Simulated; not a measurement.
Compare A (`BCC(C)O`) with its isomer B (`CCB(C)O`).

Program: an electronic-structure code. Geometries: PBE0-D4/def2-TZVP. ΔE: electronic, gas phase. CCSD(T)/CBS is the MP2 limit (def2-TZVPP, def2-QZVPP) plus CCSD(T) − MP2 in def2-TZVPP, frozen cores. Functionals use def2-TZVPP. B3LYP here is the variant with VWN-RPA as its local correlation; programs differ in this. One conformer a species, not always the lowest.

Which isomer does CCSD(T)/CBS put lower? Give the gap. (Best estimate.)

The program gave: B, by 261.9 kJ/mol.

Give E(B) − E(A) in kJ/mol with PBE0-D4, B3LYP, B3LYP-D4, r2SCAN-D4, PBE-D4, HF/def2-TZVPP, CCSD(T)/def2-TZVPP. (Best estimate.)

Computed: PBE0-D4 -265.6, B3LYP -264.8, B3LYP-D4 -263.6, r2SCAN-D4 -269.3, PBE-D4 -266.0, HF/def2-TZVPP -250.8, CCSD(T)/def2-TZVPP -261.8. None reverses the order clearly.

Largest T1 diagnostic: 0.011.

In def2-TZVPP, CCSD(T) changes the Hartree–Fock value by −11.0 kJ/mol (the triples alone add −1.1 kJ/mol) and MP2 changes it by −16.0 kJ/mol.

Wall times of runs on species here (14 atoms): PBE-D4/def2-TZVPP single point (2 runs), 2.3 to 2.7 s each; CCSD(T)/def2-TZVPP single point (2 runs), 2.8 to 4.1 min each. They ran on 4 threads of AMD EPYC 7B13 or Arm Neoverse V2. The hosts were shared with other jobs. The program was a development build.
